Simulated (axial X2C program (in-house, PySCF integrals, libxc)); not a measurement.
# Working with the constants of TaAt

A bond curve at the CCSD level, with spin–orbit coupling, was computed with an in-house relativistic program for diatomic molecules (basis At dyall-cv3z [12s14p10d5f1g], Ta dyall-cv3z [13s14p9d7f4g] (cores contracted in-house)) for the state Ω = 1 (⟨Sz⟩ = 1.98, ⟨Lz⟩ = -0.98 at HF). Its fit gives Re = 2.7702 Å, ωe = 156.1 cm⁻¹, ωexe = 0.227 cm⁻¹ and αe = 4.611e-05 cm⁻¹; the masses are 209.9871 and 180.9480 u. Two-component means X2C with spin–orbit coupling and atomic mean-field Coulomb and Gaunt terms.

Correlated methods: 12 electrons correlated (number of frozen shells: At 5 s, 4 p, 3 d, 1 f; Ta 5 s, 4 p, 2 d, 1 f), 350 virtual spin orbitals or spinors in MP2, 128 natural virtuals in coupled cluster.

Q: Find the reduced mass, Be and the force constant.

A: From the CCSD values: μ = 97.1945 u. Be = 16.8576/(μ Re²) = 0.0226 cm⁻¹. k = 5.8918×10⁻⁷ μ ωe² = 1.4 mdyn/Å.

Q: Where do the fundamental and the first overtone lie?

A: ν(1←0) = ωe − 2ωexe = 155.6 cm⁻¹; ν(2←0) = 2ωe − 6ωexe = 310.8 cm⁻¹.

Q: A Morse curve ties αe to the other constants (Pekeris). How well does that hold?

A: αe(Morse) = 6Be²/ωe × (√(ωexe/Be) − 1) = 4.259e-05 cm⁻¹; the CCSD curve gives 4.611e-05 cm⁻¹, a ratio of 0.92.

Q: Estimate the centrifugal constant by the Kratzer relation.

A: D = 4Be³/ωe² = 1.90e-09 cm⁻¹.

The state is one determinant whose occupation by symmetry is held fixed; it was picked as the lowest of a PBE0 search that is not exhaustive. CCSD ran in a truncated set of natural virtual spinors with an MP2 remainder; without triples it tends to underbind. Other states lie close and PBE0, whose exact exchange favours high spin, may order them wrongly; the determinant shown need not be the ground state. The nearest other 2c determinant of the search, Ω = 2, lies 0.16 eV up at the distance of the search. With several unpaired electrons one determinant need not be a pure state. The outer-core s and p shells of the metal are frozen in the correlated rows, which leaves out core–valence correlation; for alkali and alkaline-earth bonds that tends to lengthen them. Open-shell Ω = 0 determinants with evenly filled partner blocks cannot be reached by this program, so the Ω shown need not be the lowest component. With the outer-core shells frozen, correlated bond lengths of heavy atoms tend to come out a few hundredths of an ångström too long.

The calculation behind this (2 atoms in its input) needed 5.8 min (wall time) on 2 threads of Arm Neoverse V1. The host was shared with other jobs.
